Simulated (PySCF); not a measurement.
## Electronic structure of U(89+) (uranium, charge +89) at the r2SCAN level

Configuration: [He] 2s1, 2S determinant. Calculation: PySCF 2.14, in an even-tempered Gaussian basis (17 s from 80 bohr⁻², ratio 2.2; 8 p from 120 bohr⁻², ratio 2.4; 5 d from 360 bohr⁻², ratio 2.4; 5 f from 550 bohr⁻², ratio 2.4; 4 g from 820 bohr⁻², ratio 2.4); the non-relativistic Hamiltonian (point nucleus).

* Total energy: -9428.10 hartree
* One-electron energy: -9521.63 hartree
* Hartree (Coulomb) energy: 159.44 hartree
* Exchange-correlation energy: -65.91 hartree
* Kinetic energy: 9428.12529 hartree
* ⟨S²⟩: 0.7500
* ⟨L²⟩: 0.000
* Sum of ⟨r⟩: 0.09887 bohr
* Sum of ⟨r²⟩: 0.005815 bohr²

```csv
shell,electrons,mean orbital energy (hartree),"rms radius, mean of both spins (bohr)"
1s α,1,-4137.56411,0.0189
1s β,1,-4136.71189,0.0189
2s α,1,-1016.97488,0.0714
```

A non-relativistic calculation at this Z misses sizeable relativistic shifts.
